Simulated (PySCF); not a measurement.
Al(H)(OH)2(NH3) (AlH6NO2), SMILES N.[OH][AlH][OH] (of its parts, which are bonded in the computed structure), neutral, multiplicity 1.

Geometry: B3LYP-D3(BJ)/def2-SVP. Other conformers were not sampled.

These are B3LYP-D3(BJ)/def2-SVP (PySCF 2.14.0) values and carry that method's errors.

Frequencies are harmonic and unscaled.

### Question
Estimate the vibrational spectrum. (The exact figures need the calculation; the answer reports its results.)

### Answer

```json
[
 {"mode": "1", "ν (cm⁻¹)": "65", "IR (km/mol)": "16.0", "Raman (Å⁴/amu)": "0.6", "depolarisation": "0.75", "moving atoms (share of kinetic energy)": "H 66 %, O 24 %"},
 {"mode": "2", "ν (cm⁻¹)": "155", "IR (km/mol)": "6.2", "Raman (Å⁴/amu)": "0.1", "depolarisation": "0.75", "moving atoms (share of kinetic energy)": "H 93 %"},
 {"mode": "3", "ν (cm⁻¹)": "177", "IR (km/mol)": "44.3", "Raman (Å⁴/amu)": "0.3", "depolarisation": "0.75", "moving atoms (share of kinetic energy)": "H 58 %, O 23 %, N 14 %"},
 {"mode": "4", "ν (cm⁻¹)": "200", "IR (km/mol)": "37.6", "Raman (Å⁴/amu)": "0.4", "depolarisation": "0.13", "moving atoms (share of kinetic energy)": "O 35 %, H 34 %, N 16 %, Al 15 %"},
 {"mode": "5", "ν (cm⁻¹)": "216", "IR (km/mol)": "139.0", "Raman (Å⁴/amu)": "4.7", "depolarisation": "0.75", "moving atoms (share of kinetic energy)": "H 91 %"},
 {"mode": "6", "ν (cm⁻¹)": "280", "IR (km/mol)": "69.1", "Raman (Å⁴/amu)": "0.7", "depolarisation": "0.75", "moving atoms (share of kinetic energy)": "O 67 %, Al 23 %, H 10 %"},
 {"mode": "7", "ν (cm⁻¹)": "457", "IR (km/mol)": "1.2", "Raman (Å⁴/amu)": "1.7", "depolarisation": "0.45", "moving atoms (share of kinetic energy)": "N 49 %, H 28 %, Al 21 %"},
 {"mode": "8", "ν (cm⁻¹)": "514", "IR (km/mol)": "77.5", "Raman (Å⁴/amu)": "3.4", "depolarisation": "0.73", "moving atoms (share of kinetic energy)": "H 84 %, Al 11 %"},
 {"mode": "9", "ν (cm⁻¹)": "562", "IR (km/mol)": "252.8", "Raman (Å⁴/amu)": "2.6", "depolarisation": "0.75", "moving atoms (share of kinetic energy)": "H 88 %, O 11 %"},
 {"mode": "10", "ν (cm⁻¹)": "622", "IR (km/mol)": "0.5", "Raman (Å⁴/amu)": "1.9", "depolarisation": "0.75", "moving atoms (share of kinetic energy)": "H 78 %, N 17 %"},
 {"mode": "11", "ν (cm⁻¹)": "642", "IR (km/mol)": "151.9", "Raman (Å⁴/amu)": "1.7", "depolarisation": "0.39", "moving atoms (share of kinetic energy)": "H 69 %, Al 13 %, O 11 %"},
 {"mode": "12", "ν (cm⁻¹)": "676", "IR (km/mol)": "85.1", "Raman (Å⁴/amu)": "5.3", "depolarisation": "0.25", "moving atoms (share of kinetic energy)": "H 49 %, O 41 %"},
 {"mode": "13", "ν (cm⁻¹)": "733", "IR (km/mol)": "62.2", "Raman (Å⁴/amu)": "9.1", "depolarisation": "0.75", "moving atoms (share of kinetic energy)": "H 77 %, O 20 %"},
 {"mode": "14", "ν (cm⁻¹)": "758", "IR (km/mol)": "162.1", "Raman (Å⁴/amu)": "4.7", "depolarisation": "0.22", "moving atoms (share of kinetic energy)": "H 37 %, O 35 %, Al 26 %"},
 {"mode": "15", "ν (cm⁻¹)": "873", "IR (km/mol)": "249.8", "Raman (Å⁴/amu)": "0.1", "depolarisation": "0.75", "moving atoms (share of kinetic energy)": "Al 49 %, O 33 %, H 18 %"},
 {"mode": "16", "ν (cm⁻¹)": "1174", "IR (km/mol)": "243.4", "Raman (Å⁴/amu)": "0.3", "depolarisation": "0.35", "moving atoms (share of kinetic energy)": "H 81 %, N 19 %"},
 {"mode": "17", "ν (cm⁻¹)": "1605", "IR (km/mol)": "22.3", "Raman (Å⁴/amu)": "7.6", "depolarisation": "0.75", "moving atoms (share of kinetic energy)": "H 95 %"},
 {"mode": "18", "ν (cm⁻¹)": "1622", "IR (km/mol)": "21.7", "Raman (Å⁴/amu)": "6.8", "depolarisation": "0.74", "moving atoms (share of kinetic energy)": "H 95 %"},
 {"mode": "19", "ν (cm⁻¹)": "1882", "IR (km/mol)": "264.0", "Raman (Å⁴/amu)": "99.6", "depolarisation": "0.12", "moving atoms (share of kinetic energy)": "H 97 %"},
 {"mode": "20", "ν (cm⁻¹)": "3450", "IR (km/mol)": "15.4", "Raman (Å⁴/amu)": "90.4", "depolarisation": "0.00", "moving atoms (share of kinetic energy)": "H 98 %"},
 {"mode": "21", "ν (cm⁻¹)": "3570", "IR (km/mol)": "66.7", "Raman (Å⁴/amu)": "31.0", "depolarisation": "0.75", "moving atoms (share of kinetic energy)": "H 92 %, N 8 %"},
 {"mode": "22", "ν (cm⁻¹)": "3592", "IR (km/mol)": "50.1", "Raman (Å⁴/amu)": "41.5", "depolarisation": "0.72", "moving atoms (share of kinetic energy)": "H 92 %, N 8 %"},
 {"mode": "23", "ν (cm⁻¹)": "3931", "IR (km/mol)": "45.9", "Raman (Å⁴/amu)": "80.4", "depolarisation": "0.75", "moving atoms (share of kinetic energy)": "H 94 %"},
 {"mode": "24", "ν (cm⁻¹)": "3932", "IR (km/mol)": "53.6", "Raman (Å⁴/amu)": "145.2", "depolarisation": "0.10", "moving atoms (share of kinetic energy)": "H 94 %"}
]
```
